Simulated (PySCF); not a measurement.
Electrostatic solvation of a mixed set.

Computed with PySCF at PBE0/pcSseg-1, non-relativistic, each on one gas-phase PBE0-D3(BJ)/def2-SVP geometry that isn't relaxed in the solvent. The solvent is an IEF-PCM continuum (van der Waals radii × 1.2). The model holds no explicit solvent molecules, cavitation or dispersion.

**Question.** Order them by E(solvent) − E(gas) in tetrahydrofuran (ε = 7.426), most negative first (kJ/mol).
A. `[CH3:1][CH2:2][O:3][Si@@H:4]([CH3:5])/[CH:6]=[CH:7]/[SiH3:8]` with C1–C2–O3–Si4 169°, C2–O3–Si4–C5 67°, O3–Si4–C6–C7 -129°
B. `[CH3:1][CH2:2]/[C:3](=[CH:4]\[SiH3:5])[Si@@H:6]([CH3:7])[OH:8]` with C1–C2–C3–C4 115°, C2–C3–Si6–C7 98°, C3–Si6–O8–H -53°
C. `[CH2:1]=[CH:2][CH2:3][Si:4]([CH3:5])([CH3:6])[O:7][SiH3:8]` with C1–C2–C3–Si4 -105°, C2–C3–Si4–C5 -57°, C3–Si4–O7–Si8 -30°
D. `[SiH3:1][CH2:2][SiH:3]1[CH2:4][CH2:5][O:6][CH2:7][CH2:8]1` with Si1–C2–Si3–C4 -179°, C2–Si3–C4–C5 162°, Si3–C4–C5–O6 -56°, C4–C5–O6–C7 73°, C5–O6–C7–C8 -72°
E. `[CH3:1][CH2:2]/[C:3](=[CH:4]/[SiH3:5])[Si@H:6]([CH3:7])[OH:8]` with C1–C2–C3–C4 107°, C2–C3–Si6–C7 -117°, C3–Si6–O8–H 57°

**Answer.** B (-18.6), E (-15.4), D (-11.8), A (-10.8), C (-9.3).

```csv
SMILES,charge,ΔE (kJ/mol),polarisation term (kJ/mol),HOMO shift (eV),dipole gas (D),dipole solvent (D),atoms
CC/C(=C\[SiH3])[Si@@H](C)O,0,-18.6,-20.3,+0.12,1.35,1.64,22
CC/C(=C/[SiH3])[Si@H](C)O,0,-15.4,-16.6,+0.11,1.53,1.85,22
[SiH3]C[SiH]1CCOCC1,0,-11.8,-13.0,+0.03,0.89,1.14,22
CCO[Si@@H](C)/C=C/[SiH3],0,-10.8,-11.9,+0.04,1.49,1.88,22
C=CC[Si](C)(C)O[SiH3],0,-9.3,-10.0,+0.06,1.19,1.51,22
```

The polarisation term is half the interaction of the solute with the induced surface charges.

Cost: 10 timed runs behind this (PBE0/pcSseg-1 NMR shielding; inputs of 22 atoms) took 79 s to 2.1 min of wall time each (median 91 s), on one thread of Arm Neoverse N1 or Intel Xeon at 2.5 GHz. The hosts were shared, so the times are rough.
